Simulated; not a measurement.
**Molecular dynamics of FH7SSi2**

Input file:

```yaml
crystal:
  periodic: [false, false, false]
  atoms:
    - { symbol: Si, position_ang: [-0.698567, -0.030181, -0.666319] }
    - { symbol: F, position_ang: [-0.073084, -1.698706, 0.084728] }
    - { symbol: H, position_ang: [-0.736945, 1.216363, -1.512659] }
    - { symbol: H, position_ang: [-1.966924, -0.691432, -1.053133] }
    - { symbol: Si, position_ang: [-0.274859, 0.794166, 1.474266] }
    - { symbol: H, position_ang: [0.862637, -1.677909, -0.817269] }
    - { symbol: S, position_ang: [1.185927, -0.800068, -1.99529] }
    - { symbol: H, position_ang: [-0.819819, -0.091501, 2.534427] }
    - { symbol: H, position_ang: [1.210311, 0.812205, 1.629465] }
    - { symbol: H, position_ang: [-0.766313, 2.184963, 1.68096] }
    - { symbol: H, position_ang: [2.077634, -0.017901, -1.359176] }
basis:
  gaussian: { orbitals: "6-31G*" }
hamiltonian:
  xc: r2scanh
  dispersion: d4
md:
  timestep: 0.5
  n_steps: 200
  ensemble: nve
  temperature: 100.0
  initial_velocities: maxwell_boltzmann
  seed: 11100
```

Run as:

```bash
$ dft run input.yaml --threads 2 --pin off --max-ram 3072MiB --backend cpu --events-out ev --progress --plain --runs-dir out
```

It starts at the highest image of a converged band, a first-order saddle point between two minima.

Output, in part (step lines, the closing report, with atoms numbered from 0):

```
md step     0: t =     0.00 fs  T =   100.0 K  F+E_penalty+E_count = -29415.54838548 eV  E_kin = 0.116334 eV  conserved = -29415.43205148 eV  (24 SCF iters)
md step     1: t =     0.50 fs  T =    99.2 K  F+E_penalty+E_count = -29415.54749978 eV  E_kin = 0.115450 eV  conserved = -29415.43205019 eV  (24 SCF iters)
md step     2: t =     1.00 fs  T =    97.2 K  F+E_penalty+E_count = -29415.54516969 eV  E_kin = 0.113128 eV  conserved = -29415.43204139 eV  (24 SCF iters)
md step     3: t =     1.50 fs  T =    94.1 K  F+E_penalty+E_count = -29415.54154505 eV  E_kin = 0.109518 eV  conserved = -29415.43202664 eV  (23 SCF iters)
md step     4: t =     2.00 fs  T =    90.1 K  F+E_penalty+E_count = -29415.53686863 eV  E_kin = 0.104860 eV  conserved = -29415.43200881 eV  (23 SCF iters)
md step     5: t =     2.50 fs  T =    85.5 K  F+E_penalty+E_count = -29415.53143324 eV  E_kin = 0.099443 eV  conserved = -29415.43199005 eV  (23 SCF iters)
md step     6: t =     3.00 fs  T =    80.4 K  F+E_penalty+E_count = -29415.52553752 eV  E_kin = 0.093563 eV  conserved = -29415.43197421 eV  (23 SCF iters)
md step     7: t =     3.50 fs  T =    75.2 K  F+E_penalty+E_count = -29415.51944067 eV  E_kin = 0.087478 eV  conserved = -29415.43196238 eV  (23 SCF iters)
[... lines left out ...]
Total energy: -29417.00759018 eV, -1081.0550893751 hartree
Atom 0 at    -1.201094    -0.130495    -0.081135 Å, force     0.845420    -1.763075     0.543441 eV/Å
Atom 1 at    -0.574256    -1.706826    -0.070418 Å, force    -0.843288     2.052087    -0.216844 eV/Å
Atom 2 at    -0.969804     0.509681    -1.409359 Å, force    -0.067589    -0.194853     0.100440 eV/Å
Atom 3 at    -2.652075    -0.172504     0.282711 Å, force     0.095916    -0.102002    -0.336930 eV/Å
Atom 4 at    -0.323760     1.077226     1.725662 Å, force    -0.398670    -0.266907    -0.138169 eV/Å
Atom 5 at     2.906765    -0.535942    -3.411252 Å, force    -0.038162     0.018150     0.048699 eV/Å
Atom 6 at     1.940367    -1.018193    -2.608097 Å, force    -0.053128    -0.268520    -0.247216 eV/Å
Atom 7 at    -0.997075     0.545114     2.935276 Å, force     0.058024    -0.105173     0.119253 eV/Å
Atom 8 at     1.142127     1.033139     1.942982 Å, force     0.059121     0.189006    -0.088916 eV/Å
Atom 9 at    -0.900782     2.435670     1.551063 Å, force     0.259426     0.211236    -0.007816 eV/Å
Atom 10 at     2.145904    -0.081404    -1.682916 Å, force     0.082929     0.230051     0.224057 eV/Å
Dipole moment:     0.119249     0.529776    -0.033267 e Å
```

The steps, from the saved trajectory:

```tsv
time (fs)	T (K)	potential energy less start (eV)	conserved less start (meV/atom)
0	100	0.000	0.00
3	80	0.023	0.01
6	50	0.058	0.01
9	30	0.082	0.01
12	32	0.079	0.01
15	50	0.058	0.01
18	67	0.039	0.01
21	76	0.028	0.01
24	101	-0.001	0.01
27	152	-0.060	0.01
30	235	-0.157	0.01
33	329	-0.267	0.00
36	409	-0.360	0.00
39	455	-0.413	-0.01
42	454	-0.412	0.00
45	462	-0.422	0.01
48	521	-0.490	0.01
51	626	-0.612	0.00
54	722	-0.723	-0.01
57	776	-0.786	-0.01
60	790	-0.802	0.01
63	808	-0.823	0.01
66	864	-0.888	0.01
69	965	-1.006	0.01
72	1088	-1.150	0.00
75	1196	-1.275	-0.01
78	1260	-1.350	-0.01
81	1277	-1.369	0.00
84	1280	-1.372	0.01
87	1326	-1.426	0.01
90	1407	-1.520	-0.01
93	1453	-1.575	-0.01
96	1435	-1.554	-0.01
99	1375	-1.483	0.01
```

All steps were run. The conserved energy stayed within 0.015 meV per atom of its start (net change 0.0064 meV per atom), so the integration is sound. The kinetic energy rose, since the run started high on the potential surface and went downhill. It ends in pieces (FH5Si2 + H2S), so much of that is their flight and rotation, not heat. A run of 0.1 ps of so small a system gives no equilibrium averages. The orbitals stay closed-shell, which can raise the energy where a bond breaks towards radicals; this wasn't checked here.

Between its relaxed ends the band would form Si1–S7, F2–H6 and break Si1–F2, H6–S7. These pairs go: Si1–S7 2.43 → 4.13 Å, F2–H6 1.30 → 4.96 Å, Si1–F2 1.93 → 1.70 Å, H6–S7 1.50 → 1.35 Å. In the last frame they stand as before the step (other bonds may differ from the relaxed reactants and products). It ends as FH5Si2 + H2S. Pairs count as bonded within 1.25 times the sum of covalent radii (0.12 Å more for H–H).

Last frame:

```xyz
11
Properties=species:S:1:pos:R:3
Si -1.201 -0.131 -0.081
F -0.574 -1.707 -0.070
H -0.970 0.510 -1.409
H -2.652 -0.172 0.283
Si -0.324 1.077 1.726
H 2.907 -0.536 -3.411
S 1.940 -1.018 -2.608
H -0.997 0.545 2.935
H 1.142 1.033 1.943
H -0.901 2.436 1.551
H 2.146 -0.081 -1.683
```

Run time: 13 min on 2 threads of Intel(R) Xeon(R) Platinum 8259CL CPU @ 2.50GHz (Skylake/Cascade Lake), with other jobs on the host, peak memory 0.24 GiB.
